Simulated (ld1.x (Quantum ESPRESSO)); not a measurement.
## Am (Z = 95): ultrasoft pseudisation with LDA (PZ), scalar-relativistic reference atom.

ld1.x (Quantum ESPRESSO) 7.5 was run on this input:

```
&input
   title='Am', zed=95., rel=1, dft='PZ', iswitch=3,
   config='[Rn] 5f6 6d1 7s2 7p0',
   nld=4, rlderiv=3.40, eminld=-6.0, emaxld=5.0, deld=0.02
 /
 &inputp
   pseudotype=3, tm=.true., lloc=-2, rcloc=2.85,
   nlcc=.false.,
   which_augfun='PSQ', rmatch_augfun_nc=.true.,
   file_pseudopw='Am.UPF', file_wfcaegen='ae.wfc', file_wfcncgen='nc.wfc', file_beta='beta', file_chi='chi', file_wfcusgen='us.wfc'
 /
8
6S  1  0   2.00   0.00  1.75  1.90  0.0
7S  2  0   2.00   0.00  1.75  1.90  0.0
6P  2  1   6.00   0.00  2.20  2.35  0.0
7P  3  1   0.00   0.00  2.20  2.35  0.0
6D  3  2   1.00   0.00  2.70  3.15  0.0
6D  3  2   0.00   0.40  2.70  3.15  0.0
5F  4  3   6.00   0.00  0.75  1.05  0.0
5F  4  3   0.00   0.05  0.75  1.05  0.0
 &test
   configts(1)='5f6 6s2 6p6 6d1 7s2 7p0'
 /
```

Command:

```bash
ld1.x < Am.in > Am.out
```

Resulting log (shortened: banner, matrices, multipoles, cross overlaps and the repeated all-electron block are left out):

```
Program LD1 v.7.5
     --------------------------- All-electron run ----------------------------

     Am
     scalar relativistic calculation

     atomic number is 95.00
     dft =PZ   lsd =0 sic =0 latt =0  beta=0.20 tr2=1.0E-14
     Exchange-correlation= PZ
                           (   1   1   0   0   0   0   0)
     mesh =1293 r(mesh) =  99.09937 a.u. xmin = -7.00 dx = 0.01250
     1 Ry =  13.60569312 eV, c = 137.03599908

     n l     nl                  e(Ry)          e(Ha)          e(eV)
     1 0     1S 1( 2.00)     -9229.4705     -4614.7353   -125573.3435
     2 0     2S 1( 2.00)     -1747.3965      -873.6983    -23774.5412
     2 1     2P 1( 6.00)     -1433.8432      -716.9216    -19508.4305
     3 0     3S 1( 2.00)      -445.9160      -222.9580     -6066.9968
     3 1     3P 1( 6.00)      -359.6351      -179.8175     -4893.0841
     4 0     4S 1( 2.00)      -115.8862       -57.9431     -1576.7125
     4 1     4P 1( 6.00)       -87.7591       -43.8795     -1194.0229
     3 2     3D 1(10.00)      -288.7599      -144.3800     -3928.7788
     5 0     5S 1( 2.00)       -26.3191       -13.1596      -358.0901
     5 1     5P 1( 6.00)       -17.4485        -8.7242      -237.3983
     4 2     4D 1(10.00)       -60.8492       -30.4246      -827.8961
     6 0     6S 1( 2.00)        -3.9876        -1.9938       -54.2546
     5 2     5D 1(10.00)        -8.5004        -4.2502      -115.6539
     4 3     4F 1(14.00)       -32.7721       -16.3860      -445.8868
     6 1     6P 1( 6.00)        -1.8726        -0.9363       -25.4779
     5 3     5F 1( 6.00)        -0.4497        -0.2249        -6.1190
     6 2     6D 1( 1.00)        -0.1668        -0.0834        -2.2689
     7 0     7S 1( 2.00)        -0.3404        -0.1702        -4.6314
     7 1     7P 1( 0.00)        -0.0876        -0.0438        -1.1916

     final scf error:  5.6E-15 reached in  36 iterations

     Etot =  -60750.797068 Ry,  -30375.398534 Ha, -826556.701888 eV

     Ekin =   72583.013251 Ry,   36291.506626 Ha,  987542.204235 eV
     Encl = -154847.549340 Ry,  -77423.774670 Ha,-2106808.237161 eV
     Eh   =   22484.686352 Ry,   11242.343176 Ha,  305919.742466 eV
     Exc  =    -970.947331 Ry,    -485.473666 Ha,  -13210.411428 eV

     normalization and overlap integrals

     s(1S/1S) =  1.000000  <r> =   0.0130  <r2> =    0.0002  r(max) =   0.0076
     s(2S/2S) =  1.000000  <r> =   0.0545  <r2> =    0.0035  r(max) =   0.0460
     s(2P/2P) =  1.000000  <r> =   0.0513  <r2> =    0.0032  r(max) =   0.0396
     s(3S/3S) =  1.000000  <r> =   0.1409  <r2> =    0.0227  r(max) =   0.1298
     s(3P/3P) =  1.000000  <r> =   0.1459  <r2> =    0.0247  r(max) =   0.1331
     s(4S/4S) =  1.000000  <r> =   0.3040  <r2> =    0.1042  r(max) =   0.2890
     s(4P/4P) =  1.000000  <r> =   0.3291  <r2> =    0.1229  r(max) =   0.3115
     s(3D/3D) =  1.000000  <r> =   0.1329  <r2> =    0.0206  r(max) =   0.1090
     s(5S/5S) =  1.000000  <r> =   0.6251  <r2> =    0.4367  r(max) =   0.5967
     s(5P/5P) =  1.000000  <r> =   0.7058  <r2> =    0.5591  r(max) =   0.6677
     s(4D/4D) =  1.000000  <r> =   0.3407  <r2> =    0.1335  r(max) =   0.3154
     s(6S/6S) =  1.000000  <r> =   1.3711  <r2> =    2.1006  r(max) =   1.2632
     s(5D/5D) =  1.000000  <r> =   0.8223  <r2> =    0.7677  r(max) =   0.7472
     s(4F/4F) =  1.000000  <r> =   0.3339  <r2> =    0.1300  r(max) =   0.2715
     s(6P/6P) =  1.000000  <r> =   1.7134  <r2> =    3.3106  r(max) =   1.5047
     s(5F/5F) =  1.000000  <r> =   1.2828  <r2> =    2.0469  r(max) =   0.9475
     s(6D/6D) =  1.000000  <r> =   3.1818  <r2> =   12.2938  r(max) =   2.3016
     s(7S/7S) =  1.000000  <r> =   3.8457  <r2> =   16.7528  r(max) =   3.2662
     s(7P/7P) =  1.000000  <r> =   5.8555  <r2> =   39.4467  r(max) =   4.8120

     ------------------------ End of All-electron run ------------------------

     --------------------- Generating US pseudopotential ---------------------

      Generating local potential from pseudized AE potential:
      Matching radius rcloc =   2.8500
      Enforcing V''(0)=0 (lloc=-2)

      Local pseudo, rcloc= 2.847 Estimated cut-off energy=     4.03 Ry
      Wfc-us  6S rcutus= 1.908  Estimated cut-off energy=    14.73 Ry
      Wfc-us  7S rcutus= 1.908  Estimated cut-off energy=    27.82 Ry
      Wfc-us  6P rcutus= 2.331  Estimated cut-off energy=    15.39 Ry
      Wfc-us  7P rcutus= 2.331  Estimated cut-off energy=    26.31 Ry
      Wfc-us  6D rcutus= 3.146  Estimated cut-off energy=    11.54 Ry
      Wfc-us  6D rcutus= 3.146  Estimated cut-off energy=    14.63 Ry
      Wfc-us  5F rcutus= 1.047  Estimated cut-off energy=   140.07 Ry
      Wfc-us  5F rcutus= 1.047  Estimated cut-off energy=   141.16 Ry

     Q pseudized with Bessel functions
     Expected ecutrho=     905.9897 due to l1=  3   l2=  3

     ------------------- End of pseudopotential generation -------------------

     Computing logarithmic derivative in   3.41232
     Computing logarithmic derivative in   3.41232
     Computing the partial wave expansion
     R is outside the sphere for l=    0 j= 0.00
     R is outside the sphere for l=    0 j= 0.00
     R is outside the sphere for l=    1 j= 0.00
     R is outside the sphere for l=    1 j= 0.00
     R is outside the sphere for l=    2 j= 0.00
     R is outside the sphere for l=    2 j= 0.00
     R is outside the sphere for l=    3 j= 0.00
     R is outside the sphere for l=    3 j= 0.00

     ---------------------- Testing the pseudopotential ----------------------

     Am
     scalar relativistic calculation

     atomic number is 95.00   valence charge is 17.00
     dft =PZ   lsd =0 sic =0 latt =0  beta=0.20 tr2=1.0E-14
     mesh =1293 r(mesh) =  99.09937 xmin = -7.00 dx = 0.01250

     n l     nl             e AE (Ry)        e PS (Ry)    De AE-PS (Ry)
     4 3     5F   1( 6.00)       -0.44974       -0.44971       -0.00003
     1 0     6S   1( 2.00)       -3.98764       -3.98761       -0.00003
     2 1     6P   1( 6.00)       -1.87259       -1.87257       -0.00002
     3 2     6D   1( 1.00)       -0.16676       -0.16675       -0.00001
     2 0     7S   1( 2.00)       -0.34040       -0.34040       -0.00000
     3 1     7P   1( 0.00)       -0.08758       -0.08758       -0.00000

     eps = 7.7E-15  iter =  6

     Etot =  -60750.797068 Ry,  -30375.398534 Ha, -826556.701888 eV
     Etotps =  -165.290764 Ry,     -82.645382 Ha,   -2248.895409 eV

     Ekin =     108.011322 Ry,      54.005661 Ha,    1469.568907 eV
     Encl =    -310.845447 Ry,    -155.422724 Ha,   -4229.267764 eV
     Ehrt =     147.937577 Ry,      73.968789 Ha,    2012.793281 eV
     Ecxc =     -17.407051 Ry,      -8.703526 Ha,    -236.834996 eV
     Epseu=     -92.987165 Ry,     -46.493583 Ha,   -1265.154837 eV

     ---------------------- End of pseudopotential test ----------------------
```

Generation and configuration tests took about 3.8 s on one core of a shared server CPU.

Transferability test of the new file with ld1.x, input:

```
&input
   title='Am', zed=95., rel=1, dft='PZ', iswitch=2,
   config='[Rn] 5f6 6d1 7s2 7p0'
 /
 &test
   file_pseudo='Am.UPF', nconf=10,
   configts(1)='5f6 6s2 6p6 6d1 7s2 7p0',
   configts(2)='5f7 6s2 6p6 6d0 7s2 7p0',
   configts(3)='5f7 6s2 6p6 6d0 7s1 7p0',
   configts(4)='5f7 6s2 6p6 6d0 7s0 7p0',
   configts(5)='5f8 6s2 6p6 6d0 7s0 7p0',
   configts(6)='5f5 6s2 6p6 6d0 7s0 7p0',
   configts(7)='5f7 6s2 6p6 6d1 7s1 7p0',
   configts(8)='5f6 6s2 6p6 6d1 7s1 7p0',
   configts(9)='5f6 6s2 6p6 6d1 7s2 7p0', lsdts(9)=1,
   configts(10)='5f7 6s2 6p6 6d0 7s2 7p0', lsdts(10)=1
 /
```

```bash
ld1.x < Am.test.in > Am.test.out
```

Pseudopotential blocks of its output, shortened (energy terms left out; the distinct warnings before each block abridged to one line each):

```
     ---------------------- Testing the pseudopotential ----------------------

     n l     nl             e AE (Ry)        e PS (Ry)    De AE-PS (Ry)
     4 3     5F   1( 6.00)       -0.44974       -0.44971       -0.00003
     1 0     6S   1( 2.00)       -3.98764       -3.98761       -0.00003
     2 1     6P   1( 6.00)       -1.87259       -1.87257       -0.00002
     3 2     6D   1( 1.00)       -0.16676       -0.16675       -0.00001
     2 0     7S   1( 2.00)       -0.34040       -0.34040       -0.00000
     3 1     7P   1( 0.00)       -0.08758       -0.08758       -0.00000

     eps = 6.9E-15  iter =  6

     Etot =  -60750.797068 Ry,  -30375.398534 Ha, -826556.701887 eV
     Etotps =  -165.290764 Ry,     -82.645382 Ha,   -2248.895409 eV

     ---------------------- End of pseudopotential test ----------------------

          ---------------------- Testing the pseudopotential ----------------------

     n l     nl             e AE (Ry)        e PS (Ry)    De AE-PS (Ry)
     4 3     5F   1( 7.00)       -0.19725       -0.18911       -0.00815  !
     1 0     6S   1( 2.00)       -3.75350       -3.75274       -0.00076
     2 1     6P   1( 6.00)       -1.69240       -1.69298        0.00059
     3 2     6D   1( 0.00)       -0.09952       -0.09274       -0.00678  !
     2 0     7S   1( 2.00)       -0.29937       -0.29979        0.00043
     3 1     7P   1( 0.00)       -0.07355       -0.07449        0.00094

     eps = 4.7E-15  iter = 10

     Etot =  -60750.988905 Ry,  -30375.494453 Ha, -826559.311965 eV
     Etotps =  -165.474155 Ry,     -82.737077 Ha,   -2251.390572 eV
     dEtot_ae =      -0.191837 Ry
     dEtot_ps =      -0.183391 Ry,   Delta E=      -0.008446 Ry

     ---------------------- End of pseudopotential test ----------------------

          ---------------------- Testing the pseudopotential ----------------------

     n l     nl             e AE (Ry)        e PS (Ry)    De AE-PS (Ry)
     4 3     5F   1( 7.00)       -0.66400       -0.65408       -0.00992  !
     1 0     6S   1( 2.00)       -4.22470       -4.22242       -0.00228
     2 1     6P   1( 6.00)       -2.16313       -2.16240       -0.00073
     3 2     6D   1( 0.00)       -0.51480       -0.50522       -0.00958  !
     2 0     7S   1( 1.00)       -0.68631       -0.68632        0.00002
     3 1     7P   1( 0.00)       -0.38350       -0.38507        0.00157

     eps = 2.2E-15  iter = 10

     Etot =  -60750.500412 Ry,  -30375.250206 Ha, -826552.665668 eV
     Etotps =  -164.984984 Ry,     -82.492492 Ha,   -2244.735058 eV
     dEtot_ae =       0.296657 Ry
     dEtot_ps =       0.305780 Ry,   Delta E=      -0.009124 Ry

     ---------------------- End of pseudopotential test ----------------------

          ---------------------- Testing the pseudopotential ----------------------

     n l     nl             e AE (Ry)        e PS (Ry)    De AE-PS (Ry)
     4 3     5F   1( 7.00)       -1.19761       -1.18570       -0.01191  !
     1 0     6S   1( 2.00)       -4.76478       -4.76047       -0.00431
     2 1     6P   1( 6.00)       -2.69960       -2.69701       -0.00260
     3 2     6D   1( 0.00)       -0.98330       -0.97089       -0.01241  !
     2 0     7S   1( 0.00)       -1.09755       -1.09691       -0.00065
     3 1     7P   1( 0.00)       -0.71118       -0.71350        0.00232

     eps = 1.4E-15  iter =  9

     Etot =  -60749.608194 Ry,  -30374.804097 Ha, -826540.526427 eV
     Etotps =  -164.092446 Ry,     -82.046223 Ha,   -2232.591461 eV
     dEtot_ae =       1.188874 Ry
     dEtot_ps =       1.198318 Ry,   Delta E=      -0.009444 Ry

     ---------------------- End of pseudopotential test ----------------------

          Warning: n=1, l=0 expected 0 nodes, found 1
     ---------------------- Testing the pseudopotential ----------------------

     n l     nl             e AE (Ry)        e PS (Ry)    De AE-PS (Ry)
     4 3     5F   1( 8.00)       -0.37790       -0.36996       -0.00794  !
     1 0     6S   1( 2.00)       -3.94068       -3.94438        0.00370
     2 1     6P   1( 6.00)       -1.92748       -1.93146        0.00397
     3 2     6D   1( 0.00)       -0.38888       -0.37894       -0.00993  !
     2 0     7S   1( 0.00)       -0.58999       -0.59335        0.00336
     3 1     7P   1( 0.00)       -0.31833       -0.32305        0.00472

     eps = 4.8E-15  iter = 10

     Etot =  -60750.379147 Ry,  -30375.189573 Ha, -826551.015778 eV
     Etotps =  -164.849568 Ry,     -82.424784 Ha,   -2242.892632 eV
     dEtot_ae =       0.417921 Ry
     dEtot_ps =       0.441196 Ry,   Delta E=      -0.023275 Ry

     ---------------------- End of pseudopotential test ----------------------

          Warning: n=4, l=3 expected 0 nodes, found 1
     ---------------------- Testing the pseudopotential ----------------------

     n l     nl             e AE (Ry)        e PS (Ry)    De AE-PS (Ry)
     4 3     5F   1( 5.00)       -3.29998       -3.34332        0.04335  !
     1 0     6S   1( 2.00)       -6.80895       -6.83403        0.02508  !
     2 1     6P   1( 6.00)       -4.58136       -4.59315        0.01180  !
     3 2     6D   1( 0.00)       -2.51136       -2.53429        0.02293  !
     2 0     7S   1( 0.00)       -2.35629       -2.36518        0.00889  !
     3 1     7P   1( 0.00)       -1.76287       -1.76408        0.00121

     eps = 4.6E-15  iter = 14

     Etot =  -60745.182766 Ry,  -30372.591383 Ha, -826480.315410 eV
     Etotps =  -159.655894 Ry,     -79.827947 Ha,   -2172.229095 eV
     dEtot_ae =       5.614302 Ry
     dEtot_ps =       5.634870 Ry,   Delta E=      -0.020568 Ry

     ---------------------- End of pseudopotential test ----------------------

          ---------------------- Testing the pseudopotential ----------------------

     n l     nl             e AE (Ry)        e PS (Ry)    De AE-PS (Ry)
     4 3     5F   1( 7.00)       -0.16543       -0.15815       -0.00727  !
     1 0     6S   1( 2.00)       -3.71813       -3.71969        0.00156
     2 1     6P   1( 6.00)       -1.65951       -1.66396        0.00445
     3 2     6D   1( 1.00)       -0.08618       -0.08314       -0.00304
     2 0     7S   1( 1.00)       -0.29022       -0.29366        0.00344
     3 1     7P   1( 0.00)       -0.07564       -0.07835        0.00272

     eps = 3.6E-15  iter = 18

     Etot =  -60750.786866 Ry,  -30375.393433 Ha, -826556.563082 eV
     Etotps =  -165.265142 Ry,     -82.632571 Ha,   -2248.546810 eV
     dEtot_ae =       0.010202 Ry
     dEtot_ps =       0.025622 Ry,   Delta E=      -0.015420 Ry

     ---------------------- End of pseudopotential test ----------------------

          ---------------------- Testing the pseudopotential ----------------------

     n l     nl             e AE (Ry)        e PS (Ry)    De AE-PS (Ry)
     4 3     5F   1( 6.00)       -0.92106       -0.92070       -0.00036
     1 0     6S   1( 2.00)       -4.46076       -4.46033       -0.00043
     2 1     6P   1( 6.00)       -2.34433       -2.34407       -0.00026
     3 2     6D   1( 1.00)       -0.59716       -0.59712       -0.00004
     2 0     7S   1( 1.00)       -0.73783       -0.73791        0.00007
     3 1     7P   1( 0.00)       -0.41147       -0.41149        0.00002

     eps = 4.7E-15  iter = 12

     Etot =  -60750.262485 Ry,  -30375.131242 Ha, -826549.428511 eV
     Etotps =  -164.755839 Ry,     -82.377920 Ha,   -2241.617386 eV
     dEtot_ae =       0.534583 Ry
     dEtot_ps =       0.534925 Ry,   Delta E=      -0.000342 Ry

     ---------------------- End of pseudopotential test ----------------------
```

The test run then stopped with an error in chargeps: “negative rho”.
